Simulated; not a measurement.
Reactions of C₂H₃Cl₂FSi₂ (`F[SiH](Cl)C#C[SiH2]Cl`).

Computed with an electronic-structure code on PBE0-D4/def2-TZVP structures; ΔE is electronic, products minus reactants. CBS: MP2 limit from def2 TZ/QZ plus the TZ coupled-cluster correction, frozen cores. Small cases extrapolate CCSD(T) itself. Functionals use def2-TZVPP. Open shells (•) are unrestricted, without spin–orbit coupling. Spin–orbit coupling would lower the free atoms: a little for C, Cl, F, Si. For Br, Ge outer-core shells are correlated without core-valence functions, so the limit isn't a true one: a few kJ/mol of doubt a bond, and 10 to 20 or more in all where bonds break to atoms. Scalar relativity is left out up to krypton. One conformer a species, not always the lowest.

```
                                                                           reaction  CCSD(T)/CBS(def2) (kcal/mol)
                         `F[SiH](Cl)C#C[SiH2]Cl` → 2 C• + 2 Cl• + F• + 3 H• + 2 Si•                         936.3
         `F[SiH](Cl)C#C[SiH2]Cl` + `[SiH3]Cl` → `Cl[SiH2]C#C[SiH2]Cl` + `F[SiH2]Cl`                           0.3
        `F[SiH](Cl)C#C[SiH2]Cl` + `C[SiH2]C` → `C[SiH2]C[SiH2]Cl` + `C#C[SiH](F)Cl`                             ?
              `F[SiH](Cl)C#C[SiH2]Cl` + GeH₄ → `F[SiH](Cl)C#[C][GeH3]` + `[SiH3]Cl`                           3.9
              `F[SiH](Cl)C#C[SiH2]Cl` + `CC=N` → `C/C=N\[SiH2]Cl` + `C#C[SiH](F)Cl`                          -3.0
                        `F[SiH](Cl)C#C[SiH2]Cl` + H₂ → `C#C[SiH](F)Cl` + `[SiH3]Cl`                           3.9
                          `F[SiH](Cl)C#C[SiH2]Cl` + H₂ → `F[SiH2]C#C[SiH2]Cl` + HCl                          20.1
`F[SiH](Cl)C#C[SiH2]Cl` + `S[SiH](Cl)Cl` → `Cl[SiH2]S[SiH](Cl)Cl` + `C#C[SiH](F)Cl`                          -7.5
                 `F[SiH](Cl)C#C[SiH2]Cl` + SiH₄ → `[SiH3]C#C[SiH2]Cl` + `F[SiH2]Cl`                             ?
                     `F[SiH](Cl)C#C[SiH2]Cl` + HBr → `Cl[SiH2]Br` + `C#C[SiH](F)Cl`                             ?
```

(1) Fill in the missing values. (Estimate.)

Largest T1 diagnostic: 0.012, for `C/C=N\[SiH2]Cl`.

Extrapolated directly: `F[SiH](Cl)C#C[SiH2]Cl` → 2 C• + 2 Cl• + F• + 3 H• + 2 Si•; `F[SiH](Cl)C#C[SiH2]Cl` + SiH₄ → `[SiH3]C#C[SiH2]Cl` + `F[SiH2]Cl`.

Results:

(1) Computed: `F[SiH](Cl)C#C[SiH2]Cl` + `C[SiH2]C` → `C[SiH2]C[SiH2]Cl` + `C#C[SiH](F)Cl`: +5.1 kcal/mol; `F[SiH](Cl)C#C[SiH2]Cl` + SiH₄ → `[SiH3]C#C[SiH2]Cl` + `F[SiH2]Cl`: +0.6 kcal/mol; `F[SiH](Cl)C#C[SiH2]Cl` + HBr → `Cl[SiH2]Br` + `C#C[SiH](F)Cl`: -14.2 kcal/mol.

Wall times of runs on species here (2 to 14 atoms): PBE0-D4/def2-TZVPP single point (20 runs), 0.05 to 10 s each on 2 to 4 threads, plus one NVIDIA H100 GPU for 3 of the runs; CCSD(T)/def2-TZVPP single point (20 runs), 0.1 s to 5.1 min each on 2 to 4 threads, plus one NVIDIA H100 GPU for 5 of the runs; PBE0-D4/def2-TZVP relaxation (20 runs), 0.15 to 44 s each on 2 to 4 threads, plus one NVIDIA H100 GPU for 4 of the runs; PBE0-D4/def2-TZVP vibrational analysis (17 runs), 0.15 s to 5.9 min each on 2 to 4 threads, plus one NVIDIA H100 GPU for 2 of the runs. They ran on various AMD EPYC, Arm Neoverse and Intel Xeon processors (where recorded). Some hosts and some GPUs were shared with other jobs. The program was a development build.
